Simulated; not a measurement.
Reactions of `CCB(S)O[SiH3]`.

Computed with an electronic-structure code on PBE0-D4/def2-TZVP structures; ΔE is electronic, products minus reactants. CCSD(T)/CBS adds triple-zeta CCSD(T) − MP2 to the extrapolated MP2 energy (def2 sets, frozen cores). This one scheme is used for every species. Functionals use def2-TZVPP. B3LYP here is the variant with VWN-RPA as its local correlation; programs differ in this. def2 core potentials past Kr. For Ge, In outer-core shells are correlated without core-valence functions, which leaves a few kJ/mol of doubt a bond. Scalar relativity is left out up to krypton. One conformer a species, not always the lowest.

| reaction | CCSD(T)/CBS(def2) (kcal/mol) |
| --- | --- |
| `CCB(S)O[SiH3]` + `O=CF` → `CCB(F)S` + `O=CO[SiH3]` | -7.8 |
| `CCB(S)O[SiH3]` + `C#CS` → `C#CS[SiH3]` + `CCB(O)S` | ? |
| `CCB(S)O[SiH3]` + `B1CN1` → `[SiH3]B1CN1` + `CCB(O)S` | ? |
| `CCB(S)O[SiH3]` + `N=C[SiH3]` → `[SiH3]OBS` + `CCC(=N)[SiH3]` | 5.0 |
| `CCB(S)O[SiH3]` + `[F][In]([Cl])[Cl]` → `[SiH3]OB(S)Cl` + `C[CH2][In]([F])[Cl]` | ? |
| `CCB(S)O[SiH3]` + `CC1BC1` → `CC1([SiH3])BC1` + `CCB(O)S` | 16.9 |
| `CCB(S)O[SiH3]` + dimethyl ether → `COB(S)O[SiH3]` + propane | -39.7 |
| `CCB(S)O[SiH3]` + silanol → `[SiH3]OB(S)O[SiH3]` + ethane | -28.3 |
| `CCB(S)O[SiH3]` + `[CH3][GeH2][SH]` → `[SiH3]OB(S)S` + `C[CH2][GeH2][CH3]` | 1.1 |
| `CCB(S)O[SiH3]` + `OBO` → `CCOBO` + `[SiH3]OBS` | 20.1 |

**Question.** Fill in the missing values. (An estimate is asked.)

**Answer.** The calculation gave: `CCB(S)O[SiH3]` + `C#CS` → `C#CS[SiH3]` + `CCB(O)S`: +6.3 kcal/mol; `CCB(S)O[SiH3]` + `B1CN1` → `[SiH3]B1CN1` + `CCB(O)S`: +20.9 kcal/mol; `CCB(S)O[SiH3]` + `[F][In]([Cl])[Cl]` → `[SiH3]OB(S)Cl` + `C[CH2][In]([F])[Cl]`: +6.2 kcal/mol.

Largest T1 diagnostic: 0.016, for `O=CF`.

Wall times of runs on species here (4 to 15 atoms): PBE0-D4/def2-TZVPP single point (28 runs), 0.4 to 7.5 s each on 2 to 4 threads, plus one NVIDIA H100 GPU for 3 of the runs; PBE0-D4/def2-TZVP vibrational analysis (21 runs), 5.5 s to 4.3 min each on 2 to 4 threads. They ran on various AMD EPYC, Arm Neoverse and Intel Xeon processors (where recorded). Some hosts and some GPUs were shared, so the times are rough. The program was a development build.
